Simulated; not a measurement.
## Redistribution: C3H7F + CBr3Cl → C2H4ClF + C2H3Br3

Species: C3H7F (2-fluoropropane) `CC(C)F`, singlet; CBr3Cl (tribromochloromethane) `ClC(Br)(Br)Br`, singlet; C2H4ClF (1-chloro-1-fluoroethane) `CC(F)Cl`, singlet; C2H3Br3 (1,1,1-tribromoethane) `CC(Br)(Br)Br`, singlet. The partners trade CH3 for Cl; both sit on C, so the bond types are kept.

Shapes, held fixed at every level: PBE0-D4/def2-TZVP. Programs: an electronic-structure code. The zero-point and thermal change to 298 K, harmonic and unscaled (PBE0-D4/def2-TZVP), is +1.8 kJ/mol.

Task: Estimate ΔH(298 K) of this reaction.

Result: The highest level, CCSD(T)/def2-TZVPP, gives ΔH(298 K) = -53.1 kJ/mol; the levels span -63.4 to -47.4. The column of differences is taken from that level and isn't an error. No measured value is set beside it here. Relativity is left out for Br. Outer-core shells of Br are correlated in most correlated rows, in sets that cover them unevenly.

```csv
level,kind,ΔH(298 K) (kJ/mol),less CCSD(T)/def2-TZVPP
HF/def2-SVP,Hartree–Fock,-63.4,-10.3
HF/def2-TZVPP,Hartree–Fock,-59.8,-6.7
SPW92/def2-TZVPP,LDA,-47.4,+5.7
r2SCAN-D4/def2-TZVPP,meta-GGA,-51.6,+1.5
B2PLYP/def2-TZVPP,double hybrid,-49.2,+3.9
CCSD(T)/def2-SVP,coupled cluster or CI,-53.7,-0.6
CCSD/def2-SVP,coupled cluster or CI,-54.3,-1.2
CCSD(T)/def2-TZVPP,coupled cluster or CI,-53.1,0.0
```

Cost: 24 timed runs behind this (inputs of 5 to 11 atoms) needed 1.2 s to 2 min of wall time each (median 7.8 s), on 2 threads of AMD EPYC 7R13 (where recorded), plus one NVIDIA H100 GPU for 6 of the runs. Some hosts and some GPUs were shared, so the times are rough. The program was a development build.
